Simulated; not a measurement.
Geometry optimisation, DFT PBE-D3(BJ), scalar-relativistic, plane waves, PAW.

Input file:

```yaml
crystal:
  lattice:
    - [7.53, 0.0, 0.0]
    - [-3.765, 6.521171, 0.0]
    - [0.0, 0.0, 11.0]
  atoms:
    - { symbol: B, position: [0.0, 0.0, 0.0909091] }
    - { symbol: "N", position: [0.2222222, 0.1111111, 0.0909091] }
    - { symbol: B, position: [0.0, 0.3333333, 0.0909091] }
    - { symbol: "N", position: [0.2222222, 0.4444444, 0.0909091] }
    - { symbol: B, position: [0.0, 0.6666667, 0.0909091] }
    - { symbol: "N", position: [0.2222222, 0.7777778, 0.0909091] }
    - { symbol: B, position: [0.3333333, 0.0, 0.0909091] }
    - { symbol: "N", position: [0.5555556, 0.1111111, 0.0909091] }
    - { symbol: B, position: [0.3333333, 0.3333333, 0.0909091] }
    - { symbol: "N", position: [0.5555556, 0.4444444, 0.0909091] }
    - { symbol: B, position: [0.3333333, 0.6666667, 0.0909091] }
    - { symbol: "N", position: [0.5555556, 0.7777778, 0.0909091] }
    - { symbol: B, position: [0.6666667, 0.0, 0.0909091] }
    - { symbol: "N", position: [0.8888889, 0.1111111, 0.0909091] }
    - { symbol: B, position: [0.6666667, 0.3333333, 0.0909091] }
    - { symbol: "N", position: [0.8888889, 0.4444444, 0.0909091] }
    - { symbol: B, position: [0.6666667, 0.6666667, 0.0909091] }
    - { symbol: "N", position: [0.8888889, 0.7777778, 0.0909091] }
    - { symbol: S, position: [0.614343, 0.8958787, 0.2563636] }
    - { symbol: H, position: [0.8018004, 1.0568709, 0.2745455] }
    - { symbol: H, position: [0.5228765, 1.0070052, 0.2745455] }
basis:
  ecutwfc: 420.0
kpoints:
  mp_grid: { grid: [2, 2, 1] }
hamiltonian:
  xc: pbe
  dispersion: d3bj
scf:
  occupations: { method: gaussian, width: 0.05 }
  lower_state_search: "off"
relax:
  f_tol: 0.03
  max_steps: 60
  adjacent_minimum: "off"
```

Command:

```bash
$ dft run input.yaml --threads 1 --pin off --max-ram 3072MiB --backend cpu --events-out ev --progress --plain --runs-dir out
```

Problem. Where does it end, and by what steps?

Solution. The forces met the threshold. The force dipped under the threshold on the way, but the program's further checks kept it going. Limits of this set-up: slab without dipole correction. After 27 steps the energy has fallen by 5.018 eV; S19 moved furthest, 1.90 Å. Parted: N12–S19, B13–S19.

```json
{"step": "0", "energy less start (eV)": "0.0000", "largest force component (eV/Å)": "7.532", "accepted": "yes"}
{"step": "1", "energy less start (eV)": "-2.2705", "largest force component (eV/Å)": "4.558", "accepted": "yes"}
{"step": "2", "energy less start (eV)": "-3.4773", "largest force component (eV/Å)": "2.115", "accepted": "yes"}
{"step": "3", "energy less start (eV)": "-3.9473", "largest force component (eV/Å)": "1.818", "accepted": "yes"}
{"step": "4", "energy less start (eV)": "-4.3885", "largest force component (eV/Å)": "1.273", "accepted": "yes"}
{"step": "5", "energy less start (eV)": "-4.7067", "largest force component (eV/Å)": "0.774", "accepted": "yes"}
{"step": "6", "energy less start (eV)": "-4.8752", "largest force component (eV/Å)": "0.467", "accepted": "yes"}
{"step": "7", "energy less start (eV)": "-4.9597", "largest force component (eV/Å)": "0.311", "accepted": "yes"}
{"step": "8", "energy less start (eV)": "-4.9897", "largest force component (eV/Å)": "0.297", "accepted": "yes"}
{"step": "9", "energy less start (eV)": "-4.9989", "largest force component (eV/Å)": "0.080", "accepted": "yes"}
{"step": "10", "energy less start (eV)": "-5.0014", "largest force component (eV/Å)": "0.150", "accepted": "yes"}
{"step": "11", "energy less start (eV)": "-5.0016", "largest force component (eV/Å)": "0.202", "accepted": "yes"}
{"step": "12", "energy less start (eV)": "-5.0090", "largest force component (eV/Å)": "0.071", "accepted": "yes"}
{"step": "13", "energy less start (eV)": "-5.0123", "largest force component (eV/Å)": "0.016", "accepted": "yes"}
{"step": "14", "energy less start (eV)": "-5.0132", "largest force component (eV/Å)": "0.055", "accepted": "yes"}
{"step": "15", "energy less start (eV)": "-5.0150", "largest force component (eV/Å)": "0.075", "accepted": "yes"}
{"step": "16", "energy less start (eV)": "-5.0165", "largest force component (eV/Å)": "0.028", "accepted": "yes"}
{"step": "17", "energy less start (eV)": "-5.0165", "largest force component (eV/Å)": "0.028", "accepted": "yes"}
{"step": "18", "energy less start (eV)": "-4.9743", "largest force component (eV/Å)": "1.036", "accepted": "no"}
{"step": "19", "energy less start (eV)": "-5.0167", "largest force component (eV/Å)": "0.060", "accepted": "yes"}
{"step": "20", "energy less start (eV)": "-5.0171", "largest force component (eV/Å)": "0.039", "accepted": "yes"}
{"step": "21", "energy less start (eV)": "-5.0177", "largest force component (eV/Å)": "0.005", "accepted": "yes"}
{"step": "22", "energy less start (eV)": "-4.9938", "largest force component (eV/Å)": "0.735", "accepted": "no"}
{"step": "23", "energy less start (eV)": "-5.0167", "largest force component (eV/Å)": "0.198", "accepted": "no"}
{"step": "24", "energy less start (eV)": "-5.0180", "largest force component (eV/Å)": "0.046", "accepted": "yes"}
{"step": "25", "energy less start (eV)": "-5.0182", "largest force component (eV/Å)": "0.040", "accepted": "yes"}
{"step": "26", "energy less start (eV)": "-5.0183", "largest force component (eV/Å)": "0.022", "accepted": "yes"}
{"step": "27", "energy less start (eV)": "-5.0183", "largest force component (eV/Å)": "0.022", "accepted": "yes"}
```

```xyz
21
Lattice="7.5300 0.0000 0.0000 -3.7650 6.5212 0.0000 0.0000 0.0000 11.0000" Properties=species:S:1:pos:R:3
B -0.012 -0.084 0.847
N 1.242 0.642 0.852
B -1.268 2.092 0.848
N -0.013 2.816 0.849
B -2.523 4.265 0.850
N -1.268 4.989 0.849
B 2.497 -0.084 0.847
N 3.752 0.642 0.851
B 1.242 2.092 0.850
N 2.497 2.816 0.849
B -0.012 4.265 0.845
N 1.242 4.989 0.834
B 5.007 -0.085 0.840
N 6.262 0.642 0.850
B 3.752 2.092 0.848
N 5.007 2.816 0.848
B 2.497 4.265 0.845
N 3.752 4.989 0.849
S 1.229 6.768 4.480
H 2.193 7.030 3.567
H 0.263 6.993 3.560
```

Whether the end is a true minimum wasn't checked by a vibrational analysis.

The run took 2.2 min on 1 thread of Arm Neoverse V2, on a shared host, peak memory 0.66 GiB.
